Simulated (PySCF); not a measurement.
def2 core potentials replace the inner electrons of Sn.

Excitations are Tamm–Dancoff values on a coarser integration grid. The basis has no diffuse functions, so Rydberg states are missing or too high.

Cartesian coordinates (Å):
```xyz
23

C     -1.8815     2.5691     0.7894
C     -1.0751     1.5604     1.5960
Sn    -0.1612     0.0932     0.3454
O     -1.4252    -0.4399    -1.0766
C     -1.3107    -1.6618    -1.7542
O      0.3745    -1.6436     1.1426
C      1.6696    -1.8641     1.6276
O      1.4880     0.8236    -0.4848
C      1.9664     0.3168    -1.6987
H     -2.3731     3.2952     1.4566
H     -1.2437     3.1386     0.0967
H     -2.6644     2.0797     0.1914
H     -0.2609     2.0361     2.1634
H     -1.6993     1.0060     2.3131
H     -0.9457    -2.4817    -1.1093
H     -0.6296    -1.5910    -2.6244
H     -2.3048    -1.9512    -2.1366
H      1.7718    -1.5700     2.6905
H      2.4486    -1.3219     1.0590
H      1.8985    -2.9419     1.5621
H      1.2243     0.3888    -2.5168
H      2.8508     0.9024    -2.0030
H      2.2826    -0.7429    -1.6292
```
Charge 0, multiplicity 1.

What is the computed total energy, HOMO–LUMO gap, adiabatic ionisation energy (no zero-point term), S1–T1 gap (TDA), hole reorganisation energy (four-point), S1 excitation (TDA), adiabatic electron affinity (no zero-point term) and S1 oscillator strength (CAM-B3LYP-D3(BJ)/def2-SVP // PBE0-D3(BJ)/def2-SVP in PySCF)?


```
Item                                                    Result
------------------------------------------------  ------------
total energy                                      -638.4058 Ha
HOMO–LUMO gap                                          9.29 eV
adiabatic ionisation energy (no zero-point term)       8.71 eV
S1–T1 gap (TDA)                                        0.65 eV
hole reorganisation energy (four-point)               1.725 eV
S1 excitation (TDA)                                    5.83 eV
adiabatic electron affinity (no zero-point term)       0.49 eV
S1 oscillator strength                                   0.020
```
